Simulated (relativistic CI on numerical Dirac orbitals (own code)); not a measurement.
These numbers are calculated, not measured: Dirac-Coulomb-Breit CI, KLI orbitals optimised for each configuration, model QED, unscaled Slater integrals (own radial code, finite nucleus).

The strongest absorption lines from the ground level of an ion, among the configurations computed and to levels below about 451 eV (vacuum wavelength in nm, gf): 3.9079 (5.8e-05), 4.1054 (1.3e-05), 4.1833 (0.15), 4.2412 (0.89), 4.3192 (0.0066), 4.8297 (0.00073), 11.360 (1.9), 22.699 (0.24).

(1) Which ion is it?
A. Pa29+
B. Ac27+
C. Fr23+
D. Fr25+

Answers

(1) D. Fr25+ has 62 electrons and the ground level 4f¹⁴5s² ¹S0; the strongest line goes to 4f¹⁴5s5p ¹P°1. The pattern of lines fixes the number of electrons, and along that sequence the line energies rise steadily with the charge (about as its square where n changes within one kind of shell, about linearly where n is kept but much faster in heavy ions where fine structure, which grows about as Z⁴, sets the gap, and irregularly where shells cross), which fixes Z. Configurations outside the model, such as inner-shell arrays, can give stronger lines. At this charge energies of transitions that change n are usually good to better than 1 %, and those within a shell (Δn = 0) to a few per cent.

LS names give the leading component of a level, which can be under half, so a name can repeat, a term be missing and a line seem to break the LS rules.

The calculation behind this took 2.3 s (wall time) on one thread of Intel Xeon 6975P-C (Granite Rapids). The host was shared with other jobs.
